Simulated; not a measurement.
Reactions of CH$_{5}$B$_{2}$ClO (`BC(Cl)BO`).

Calculated with an electronic-structure code (gas phase, PBE0-D4/def2-TZVP geometries, no zero-point term in ΔE). CCSD(T)/CBS is the MP2 limit (def2-TZVPP, def2-QZVPP) plus CCSD(T) − MP2 in def2-TZVPP, frozen cores. This one scheme is used for every species. DFT in def2-TZVPP. Elements past krypton have def2 core potentials. For I outer-core shells are correlated without core-valence functions, which leaves a few kJ/mol of doubt a bond. Each species was taken in one conformer, which may not be the lowest. Close contacts that the SMILES don't draw, and that count in the energies: I···B 2.47 Å in `BC(Cl)I`; Cl···B 2.15 Å in `BC(F)Cl`.

```tsv
reaction	MP2/CBS(def2) (kcal/mol)	PBE0-D4 (kcal/mol)	r2SCAN-D4 (kcal/mol)
`BC(Cl)BO` + HI → `BC(Cl)I` + `BO`	9.5	13.5	13.5
`BC(Cl)BO` + H₂ → `OBCCl` + BH₃	1.9	1.7	2.7
`BC(Cl)BO` + `CC(C)N` → `BNC(C)C` + `OBCCl`	-33.4	-33.4	-33.4
`BC(Cl)BO` + `[NH2][AlH2]` → `OB[NH][AlH2]` + `BCCl`	-16.4	-16.3	-16.1
`BC(Cl)BO` + `C=CC(=C)Cl` → `B/C=C(\Cl)C=C` + `OBCCl`	-3.3	-3.4	-3.6
`BC(Cl)BO` + `O[SiH2]F` → `OB[SiH](O)F` + `BCCl`	17.3	14.7	16.4
`BC(Cl)BO` + `C=CN[SiH3]` → `BN([SiH3])C=C` + `OBCCl`	-29.1	-27.5	-27.1
`BC(Cl)BO` + H–F → `BC(F)Cl` + `BO`	29.3	24.5	22.7
`BC(Cl)BO` + `C=C(N)S` → `C=C(N)SBO` + `BCCl`	-15.1	-14.8	-14.5
`BC(Cl)BO` + H₂ → `BCBO` + HCl	-17.1	-17.8	-17.0
```

(1) Give the CCSD(T)/CBS values in the same order. (Estimate.)

Largest T1 diagnostic: 0.014, for `BO`.

## Answers

(1) The calculation gave: 12.2, 0.7, -33.3, -16.5, -2.6, 15.6, -29.0, 27.3, -14.5, -18.0 kcal/mol.

Wall times of runs on species here (2 to 15 atoms): PBE0-D4/def2-TZVPP single point (24 runs), 0.05 to 4.1 s each on 2 to 4 threads, plus one NVIDIA H100 GPU for one of the runs; PBE0-D4/def2-TZVP vibrational analysis (21 runs), 0.15 s to 3.6 min each on 2 to 4 threads, plus one NVIDIA H100 GPU for 2 of the runs. They ran on various AMD EPYC, Arm Neoverse and Intel Xeon processors (where recorded). Some hosts and some GPUs were shared, and the program was a development build.
